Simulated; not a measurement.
`C=C[SiH](C)O[SiH3]` + `C[SiH2][SnH3]` → `C[SiH](C)O[SiH3]` + `C=C[SiH2][SnH3]`  (redistribution)

Computed with an electronic-structure code on PBE0-D4/def2-TZVP structures; ΔE is electronic, products minus reactants. CCSD(T)/CBS is the MP2 limit (def2-TZVPP, def2-QZVPP) plus CCSD(T) − MP2 in def2-TZVPP, frozen cores. DFT in def2-TZVPP. B3LYP here is the variant with VWN-RPA as its local correlation; programs differ in this. def2 core potentials past Kr. For Sn outer-core shells are correlated without core-valence functions, which leaves a few kJ/mol of doubt a bond. Each species was taken in one conformer, which may not be the lowest.

`C=C[SiH](C)O[SiH3]`:

```xyz
16

C     1.169    0.862    1.826
C     1.050   -0.382    1.370
Si    0.025   -0.836   -0.111
C     1.074   -1.538   -1.475
O    -0.736    0.509   -0.665
Si   -2.065    1.442   -0.510
H     0.660    1.695    1.348
H     1.776    1.108    2.693
H     1.587   -1.172    1.895
H    -1.004   -1.836    0.298
H     1.812   -0.805   -1.809
H     1.610   -2.426   -1.129
H     0.459   -1.825   -2.331
H    -3.146    0.703    0.196
H    -1.732    2.666    0.266
H    -2.538    1.836   -1.860
```

`C[SiH2][SnH3]`:

Cartesian coordinates in Å:
```
C -0.442 1.740 0.298
Si 0.264 0.108 0.899
Sn 0.208 -1.673 -0.943
H -0.411 2.487 1.094
H -1.480 1.621 -0.019
H 0.131 2.121 -0.550
H -0.514 -0.392 2.066
H 1.674 0.287 1.343
H 1.112 -1.175 -2.307
H -1.394 -1.961 -1.472
H 0.853 -3.162 -0.409
```

`C[SiH](C)O[SiH3]`:

Cartesian coordinates in Å:
```
C 1.619 0.639 1.355
Si 0.348 0.570 0.001
C -1.286 1.279 0.548
O 0.152 -1.006 -0.429
Si -0.467 -2.023 -1.541
H 2.567 0.209 1.022
H 1.283 0.081 2.233
H 1.805 1.672 1.661
H 0.836 1.322 -1.192
H -1.674 0.742 1.417
H -1.177 2.332 0.821
H -2.030 1.216 -0.250
H -0.110 -3.412 -1.160
H -1.949 -1.899 -1.597
H 0.084 -1.724 -2.890
```

`C=C[SiH2][SnH3]`:

Z-matrix (Å, degrees):
```
Si
C 1 1.860
Sn 1 2.566 2 110.4
H 1 1.488 2 109.0 3 -120.5
H 1 1.489 2 110.7 3 119.8
C 2 1.331 1 123.4 3 112.7
H 2 1.089 1 118.3 3 -65.6
H 3 1.710 1 110.7 2 54.7
H 3 1.709 1 111.7 2 174.8
H 3 1.709 1 110.8 2 -64.7
H 6 1.086 2 121.8 1 1.5
H 6 1.086 2 122.1 1 -178.6
```

| level | ΔE (eV) |
| --- | --- |
| B3LYP-D4 | -0.01 |
| PBE | -0.03 |
| SCS-MP2/def2-TZVPP | -0.01 |
| CCSD/def2-TZVPP | -0.01 |
| HF/def2-QZVPP | -0.02 |
| MP2/def2-QZVPP | -0.01 |
| SCS-MP2/def2-QZVPP | -0.01 |
| HF/CBS(def2) | -0.02 |

Question: What does CCSD(T)/CBS give? (Best estimate.)

Answer: the program gave: -0.01 eV. The listed levels differ from it by 0.00, -0.02, 0.00, 0.00, -0.01, 0.00, 0.00, -0.01 eV.

Largest T1 diagnostic among the species: 0.013.

CCSD(T)/CBS has its own doubt, a few kJ/mol and more with outer-core shells, so smaller differences from it don't rank the levels.

Wall-clock times of runs on species here (11 to 16 atoms): PBE0-D4/def2-TZVPP single point (4 runs), 2.3 to 8 s each on 2 to 4 threads, plus one NVIDIA H100 GPU for 2 of the runs; MP2/def2-QZVPP single point (4 runs), 9.5 to 22 s each on 2 to 4 threads, plus one NVIDIA H100 GPU for 2 of the runs; PBE0-D4/def2-TZVP relaxation (4 runs), 15 s to 1.8 min each on 2 to 4 threads, plus one NVIDIA H100 GPU for 2 of the runs; PBE0-D4/def2-TZVP vibrational analysis (2 runs), 95 s to 7.6 min each on 3 to 4 threads, plus one NVIDIA H100 GPU for one of the runs. They ran on various AMD EPYC, Arm Neoverse and Intel Xeon processors (where recorded). Some hosts and some GPUs were shared with other jobs. The program was a development build.
